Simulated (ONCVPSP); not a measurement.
# Plane-wave convergence, ONCV potential for Th

Th (Z = 90), optimised norm-conserving Vanderbilt (ONCV), made with ONCVPSP 4.0.1 (PBE, scalar-relativistic). Core [Xe] 4f14, reference 5d10 6s2 6p6 6d2 (charge +2). Waves: 6s: rc 2.20 bohr, ncon 3, nbas 6, qcut 5.5 1/bohr, 2 projectors, debl 3.8 Ha; 6p: rc 2.00 bohr, ncon 3, nbas 8, qcut 4.8 1/bohr, 3 projectors, debl 1.8 Ha; 5d+6d: rc 1.40 bohr, ncon 4, nbas 9, qcut 11.6 1/bohr, 3 projectors, debl 0.7 Ha; f scattering state at 0.16 Ha: rc 2.05 bohr, ncon 4, nbas 8, qcut 5.3 1/bohr, 2 projectors, debl 1.7 Ha. Local part: polynomial inside 1.20 bohr (lpopt 3, dvloc0 3 Ha). Core correction: Teter function fitted to the true core (icmod 2), fcfact 0.25.

In the s channel the program set the typed energies aside and used -2.161, 0.050 Ha. In the f channel the program set the typed energies aside and used -0.611, 1.089 Ha.

Task: For each optimised wave give the share of its norm inside rc, the residual kinetic energy above qcut (Ha) and the cutoffs (Ha) for errors of 10, 1, 0.1 and 0.01 mHa per electron.

Result:

```tsv
wave	norm inside rc	residual KE	10 mHa	1 mHa	0.1 mHa	0.01 mHa
6s	0.909	5.0e-06	8.4	10.8	12.8	14.6
s projector 2	0.066	3.9e-06	7.7	10.6	12.8	14.5
6p	0.628	2.8e-04	7.1	10.1	25.1	72.3
p projector 2	0.065	3.2e-04	6.3	10.2	16.1	41.4
p projector 3	0.058	1.4e-03	8.9	12.1	30.1	86.1
5d	0.921	1.9e-08	34.0	42.0	48.9	54.8
6d	0.053	2.0e-08	27.6	36.0	43.5	49.8
d projector 3	0.031	1.4e-08	25.7	34.6	42.1	48.4
f projector 1	0.800	5.1e-02	37.1	62.8	80.2	113.9
f projector 2	0.100	6.2e-02	18.4	49.0	77.0	84.8
```

The occupied waves need 42 Ha and 49 Ha for 1 and 0.1 mHa. Note: ghosts flagged at negative energy: s at -67.4 eV; GHOST(+) flagged for p at 145.7 eV. A true bound ghost makes a file unfit for plane-wave use.

The ONCVPSP run behind this took 7.6 s of wall time on one thread (processor not recorded).
